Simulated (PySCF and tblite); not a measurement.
Values are calculated unless marked as measured or tabulated.
System: C₆H₈F₂, numbered as in [CH2:1]=[CH:2][C:3]1([CH:4]([F:5])[F:6])[CH2:7][CH2:8]1.

Motion: rotation about the C3–C4 bond (torsion C2–C3–C4–F5 from 59° to 183°, rising). GFN2-xTB gives an electronic barrier of 2.6 kcal/mol and a reaction energy of 0.2 kcal/mol.

(1) What does BP86/pcSseg-1 + D3(BJ) give on GFN2-xTB geometries?

Programs: tblite and PySCF.

Results:

(1) A barrier of 4.2 kcal/mol, 1.6 above the tight-binding barrier (from unrounded values), a reaction energy of 0.1 kcal/mol and, with GFN2-xTB thermal terms, ΔG‡(298 K) = 5.1 kcal/mol and k = 2.4×10⁹ s⁻¹ (2 equivalent paths).

Time and hardware: the run behind this (16 atoms in its input) needed 92 s on one thread of Arm Neoverse V2, with a peak memory of 0.62 GiB. The host was shared with other jobs.
